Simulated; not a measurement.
## Which isomer of C2H3BCl2 gives these data?

These gas-phase data were calculated for one isomer of C2H3BCl2 at PBE0-D4/def2-SVP (harmonic, unscaled wavenumbers; equilibrium rotational constants with average atomic masses):

```
rotational constants            : 27.82, 0.8597, 0.8339 GHz
all wavenumbers above 1500 cm⁻¹ : 3219, 3202, 2647, 1649
```

Candidates:

(1) `C=CB(Cl)Cl`, a singlet
(2) `ClB/C=C/Cl`, a singlet

Question: Assign the data to one candidate and say why.

Answer: Candidate (2). The band at 2647 cm⁻¹ lies where the B–H stretch is expected; (1) has no mode between 2350 and 2900 cm⁻¹.

The same quantities for all candidates:

```tsv
	rotational constants (GHz)	wavenumbers above 1500 cm⁻¹	E above the lowest, PBE0-D4/def2-SVP (kcal/mol)
(1)	3.695, 2.402, 1.456	3257, 3183, 3154, 1692	0.0
(2)	27.82, 0.8597, 0.8339	3219, 3202, 2647, 1649	33.8
```

Harmonic stretches to hydrogen usually lie a few per cent above observed fundamentals. Each candidate is one conformer. Programs: an electronic-structure code.

Timing: 4 timed runs behind this (inputs of 8 atoms) took 11 to 64 s of wall time each, on 2 threads of Arm Neoverse V1. Launch command: `dft run input.yaml --threads 2 --pin off --max-ram 5220MiB --events-out events.jsonl --progress --plain --runs-dir runs`. The hosts were shared, and the program was a development build.
